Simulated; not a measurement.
Reaction (substitution at a C–Si bond): `C[SiH2]C=N` + `O[Si]Cl` → `CO[Si]Cl` + `N=C[SiH3]`

Computed with an electronic-structure code on PBE0-D4/def2-TZVP structures; ΔE is electronic, products minus reactants. CCSD(T)/CBS adds triple-zeta CCSD(T) − MP2 to the extrapolated MP2 energy (def2 sets, frozen cores). This one scheme is used for every species. DFT in def2-TZVPP. B3LYP here is the variant with VWN-RPA as its local correlation; programs differ in this. HSE06 is defined as in plane-wave codes. One conformer a species, not always the lowest.

(1) Is it downhill or uphill in electronic energy at CCSD(T)/CBS, and by how much? (An estimate is asked.)

(2) What do these levels give: LDA (SPW92), BLYP-D4, B97M-V, PBE0-D4, B3LYP-D4, HSE06-D4, PBE-QIDH, r2SCAN0, CAM-B3LYP, HF/def2-TZVPP, CCSD/def2-TZVPP, MP2/def2-QZVPP? (Best estimate.)

Largest T1 diagnostic among the species: 0.014.

Results:

(1) The program gave: Uphill: ΔE = +96.6 kJ/mol.

(2) The program gave: LDA (SPW92) 93.4, BLYP-D4 84.2, B97M-V 96.5, PBE0-D4 95.7, B3LYP-D4 87.0, HSE06-D4 95.8, PBE-QIDH 98.2, r2SCAN0 97.8, CAM-B3LYP 87.9, HF/def2-TZVPP 81.7, CCSD/def2-TZVPP 93.0, MP2/def2-QZVPP 101.2 kJ/mol.

Leaving LDA and LC-ωPBE aside and taking each functional with its dispersion term where it has one, the values spread over 14.0 kJ/mol, from BLYP-D4 to PBE-QIDH. In def2-TZVPP, CCSD(T) changes the Hartree–Fock value by +11.8 kJ/mol (the triples alone add +0.5 kJ/mol) and MP2 changes it by +17.9 kJ/mol.

Wall times of runs on species here (4 to 11 atoms): BLYP-D4/def2-TZVPP single point (4 runs), 0.85 to 2.7 s each; LC-wPBE/def2-TZVPP single point (2 runs), 1.6 to 3.6 s each; PBE0-D4/def2-TZVP relaxation (4 runs), 9.5 to 34 s each; PBE0-D4/def2-TZVP vibrational analysis (4 runs), 26 s to 3 min each. They ran on 2 threads of Arm Neoverse V1 or Arm Neoverse V2 (where recorded). Some hosts were shared, and the program was a development build.
